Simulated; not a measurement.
Reactions of `C=CB(Cl)Cl`.

Computed with an electronic-structure code on PBE0-D4/def2-TZVP structures; ΔE is electronic, products minus reactants. CCSD(T)/CBS adds triple-zeta CCSD(T) − MP2 to the extrapolated MP2 energy (def2 sets, frozen cores). This one scheme is used for every species. Functionals use def2-TZVPP. def2 core potentials past Kr. For Br, I, Se outer-core shells are correlated without core-valence functions, which leaves a few kJ/mol of doubt a bond. Scalar relativity is left out up to krypton. One conformer a species, not always the lowest.

```csv
reaction,PBE0-D4 (eV),r2SCAN-D4 (eV),CCSD(T)/CBS(def2) (eV)
`C=CB(Cl)Cl` + `BCC(C)C` → `CC(C)CB(Cl)Cl` + `BC=C`,-0.06,-0.05,-0.09
`C=CB(Cl)Cl` + CH₃SH → `C=CSC` + `ClBCl`,0.55,0.54,0.58
`C=CB(Cl)Cl` + CH₄ → `C=CB(C)Cl` + HCl,0.90,0.94,0.87
`C=CB(Cl)Cl` + `C=CCI` → `ClB(Cl)I` + `C=CCC=C`,-0.36,-0.32,-0.32
`C=CB(Cl)Cl` + HI → `ClB(Cl)I` + ethylene,-0.23,-0.22,-0.26
`C=CB(Cl)Cl` + HBr → `ClB(Cl)Br` + ethylene,-0.37,-0.38,-0.39
`C=CB(Cl)Cl` + CH₃NH₂ → `CNB(Cl)Cl` + ethylene,-1.11,-1.11,-1.13
`C=CB(Cl)Cl` → `ClC1(Cl)BC1`,3.73,3.83,3.91
`C=CB(Cl)Cl` + H₂Se → `ClB(Cl)[SeH]` + ethylene,-0.36,-0.36,-0.38
```

Largest T1 diagnostic: 0.012, for `C=CB(Cl)Cl`.

Wall-clock times of runs on species here: PBE0-D4/def2-TZVP vibrational analysis (21 runs), 1.5 s to 4.3 min each. They ran on 2 to 4 threads of various AMD EPYC, Arm Neoverse and Intel Xeon processors (where recorded), plus one NVIDIA H100 GPU for one of the runs. Some shared hosts and GPUs; development build.
